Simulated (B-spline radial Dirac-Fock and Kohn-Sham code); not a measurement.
Ionisation of each subshell: Pu⁴⁶⁺

System: the Pu⁴⁶⁺ ion, configuration 1s2 2s2 2p6 3s2 3p6 3d10 4s2 4p6 4d10 4f2; nuclear rms radius 5.8948 fm (A = 244).

The run's input, task.json:

```json
{"items": [{
  "Z": 94,
  "q": 46,
  "cfg": [[1, 0, 2], [2, 0, 2], [2, 1, 6], [3, 0, 2], [3, 1, 6], [3, 2, 10], [4, 0, 2], [4, 1, 6], [4, 2, 10], [4, 3, 2]],
  "A": 244,
  "rrms": 5.8948,
  "do": ["binding"]
}]}
```

Command: `python xray_run.py task.json out`

The computed values come from an atomic code on a B-spline grid: ΔSCF Dirac-Fock with Breit, self-energy and vacuum polarisation, finite nucleus, configuration average. Correlation energy is missing from these numbers. Energies are counted from the vacuum level.

All terms are in eV, carry their sign (relaxation lowers the binding energy) and add up to the binding energy; ⟨r⟩ is the mean radius of the orbital in the initial state.

| subshell | −ε (Koopmans) | relaxation | Breit | QED | binding energy | ⟨r⟩ (bohr) |
| --- | --- | --- | --- | --- | --- | --- |
| K | 124771.5 | -77.31 | -518.26 | -276.75 | 123899.2 | 0.013 |
| L1 | 25375.8 | -35.22 | -66.25 | -46.45 | 25227.8 | 0.055 |
| L2 | 24535.3 | -41.06 | -108.92 | -4.15 | 24381.2 | 0.044 |
| L3 | 20269.7 | -34.73 | -57.90 | -6.20 | 20170.9 | 0.055 |
| M1 | 8055.4 | -11.71 | -14.10 | -11.09 | 8018.6 | 0.142 |
| M2 | 7676.9 | -12.99 | -23.06 | -1.35 | 7639.5 | 0.133 |
| M3 | 6664.1 | -10.65 | -11.82 | -1.74 | 6639.9 | 0.151 |
| M4 | 6076.8 | -13.36 | -10.29 | 0.72 | 6053.9 | 0.130 |
| M5 | 5875.2 | -12.51 | -7.03 | 0.22 | 5855.9 | 0.135 |
| N1 | 3448.1 | -2.17 | -4.24 | -3.38 | 3438.3 | 0.294 |
| N2 | 3274.5 | -2.33 | -6.77 | -0.39 | 3265.0 | 0.290 |
| N3 | 2964.5 | -1.82 | -3.35 | -0.53 | 2958.8 | 0.318 |
| N4 | 2690.3 | -2.08 | -2.77 | 0.20 | 2685.6 | 0.308 |
| N5 | 2629.8 | -1.89 | -1.81 | 0.05 | 2626.1 | 0.316 |
| N6,7 | 2311.1 | -2.35 | -0.46 | 0.16 | 2308.5 | 0.292 |

For the deepest level, K (1s), the Breit terms make up -0.418 % of the binding energy, QED -0.223 % and orbital relaxation -0.062 %.

Spin-orbit splittings: 2p 4210.3 eV, 3p 999.6 eV, 3d 198.0 eV, 4p 306.2 eV, 4d 59.53 eV.

Going to the tabulated ground configuration of the next ion removes an electron from N6,7 (4f), computed at 2308.5 eV. NIST lists 2310 ± 110 eV as the ionisation energy of this species (theoretical), +1.54 eV from the computed value, within the stated uncertainty.
